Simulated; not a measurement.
The numbers below are computed, except where a source is named.
All-electron atom: neutral tennessine in [Rn] 5f14 6d9 7s2 7p5 7d1 (a chosen configuration; the ground configuration is not known). Code: a radial shooting solver on a logarithmic mesh with Libxc functionals. Model: scalar-relativistic Kohn-Sham, TASK exchange with Perdew-Wang LDA correlation, spin-polarised, spherical densities, finite nucleus; open shells are filled with parallel spins first (spin-orbit coupling, left out, can overturn this in heavy ions); meta-GGA in the generalised Kohn-Sham scheme; Fermi nuclear charge, rms radius 6.13 fm (estimated from 0.836 A^(1/3) + 0.57 fm). Some entries of the table are withheld. Estimate them.

orbital  occ.  eigenvalue (eV)  <r> (bohr)
1s up       1        -217549.5    0.008966
1s down     1        -217549.5    0.008966
2s up       1        -45400.96     0.03774
2s down     1        -45400.86     0.03774
2p up       3        -32914.81     0.03922
2p down     3        -32914.70     0.03922
3s up       1        -12346.74     0.09924
3s down     1        -12346.69     0.09924
3p up       3        -9032.720      0.1106
3p down     3        -9032.669      0.1106
3d up       5        -7206.030      0.1026
3d down     5        -7205.948      0.1026
4s up       1        -3639.646      0.2116
4s down     1        -3639.561      0.2116
4p up       3        -2567.105      0.2416
4p down     3        -2567.029      0.2416
4d up       5        -1871.660      0.2500
4d down     5        -1871.566      0.2500
4f up       7        -1250.187      0.2362
4f down     7        -1250.091      0.2362
5s up       1        -1010.076      0.4150
5s down     1        -1009.881      0.4150
5p up       3        -648.4155      0.4862
5p down     3        -648.2420      0.4862
5d up       5        -389.1455      0.5447
5d down     5        -388.9638      0.5447
6s up       1        -223.3791      0.8231
6s down     1        -222.8939      0.8223
5f up       7        -154.1542      0.6254
5f down     7        -153.8656      0.6248
6p up       3        -117.7867       1.024
6p down     3        -116.9270       1.023
6d up       5         -42.3797       1.330
6d down     4         -41.2119       1.329
7s up       1              (1)       1.834
7s down     1              (2)       1.839
7p up       3         -12.7998       2.549
7p down     2         -11.7487       2.570
7d up       1          -0.5001       11.32

Answer. 
(1) 7s up eigenvalue (eV): -34.7476
(2) 7s down eigenvalue (eV): -33.6582

The calculation behind this needed 0.72 s on one thread (processor not recorded).
